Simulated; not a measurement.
Isolated molecules relaxed with PBE0-D4/def2-TZVP; ΔE leaves out vibrations. CBS: MP2 limit from def2 TZ/QZ plus the TZ coupled-cluster correction, frozen cores. This one scheme is used for every species. Functionals use def2-TZVPP. B3LYP here is the variant with VWN-RPA as its local correlation; programs differ in this. Each species was taken in one conformer, which may not be the lowest.

`N[SiH2]OC=O` + `N[SiH](O)S` → `N[SiH2]S[SiH](N)O` + `O=CO`  (ligand exchange at the Si–O bond)

CCSD(T)/CBS gives +0.12 eV.

(1) Another level gave +0.21 eV. Which?
A. PBE/def2-TZVPP
B. CCSD/def2-TZVPP
C. r2SCAN-D4/def2-TZVPP
D. B3LYP-D4/def2-TZVPP

Largest T1 diagnostic among the species: 0.016.

## Answers

(1) B. CCSD/def2-TZVPP 0.21, r2SCAN-D4 0.04, B3LYP-D4 0.09, PBE -0.03 eV.

In def2-TZVPP, CCSD(T) changes the Hartree–Fock value by −0.30 eV (the triples alone add −0.06 eV) and MP2 changes it by −0.35 eV. From PBE to PBE0 (25 % exact exchange), in def2-TZVPP and without D4, ΔE moves by +0.05 eV.

CCSD(T)/CBS has its own doubt, a few kJ/mol and more with outer-core shells, so smaller differences from it don't rank the levels.

Wall times of runs on species here: PBE0-D4/def2-TZVP vibrational analysis (2 runs), 51 s to 2.4 min each. They ran on 2 threads of AMD EPYC or Arm Neoverse V1. Shared hosts; development build.
